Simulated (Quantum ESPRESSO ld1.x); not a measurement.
Results of a calculation; reference values are marked as such.
Problem. The mean radii <r> (bohr) of the occupied orbitals of an atom or ion are listed with their occupations. Code: ld1.x of Quantum ESPRESSO 7.5. Model: Dirac Kohn-Sham, LDA (Slater exchange, Perdew-Zunger correlation), spin-unpolarised, spherical densities, point nucleus.

orbital  occ.      <r>
1s1/2       2  0.01343
2s1/2       2  0.05551
2p1/2       2  0.04489
2p3/2       4  0.05522
3s1/2       2   0.1427
3p1/2       2   0.1338
3p3/2       4   0.1513
3d3/2       4   0.1300
3d5/2       6   0.1352
4s1/2       2   0.2850
4p1/2       2   0.2797
4p3/2       3   0.3048

Name the element and its charge. Open shells, if any, fill j = l - 1/2 first.

Solution. Z = 93, neptunium, charge +58: Np58+ in [Ar] 3d10 4s2 4p5. The 1s radius gives Z: for a bare nucleus <r> = (2 gamma + 1)/(2Z) with gamma = sqrt(1 - (Z/c)^2), 0.01327 bohr for Z = 93, and screening makes it slightly larger (0.01343 here). The occupations add up to 35, and the charge is Z minus that.

Cost: the run behind this took 0.71 s (wall time) on one thread (processor not recorded).
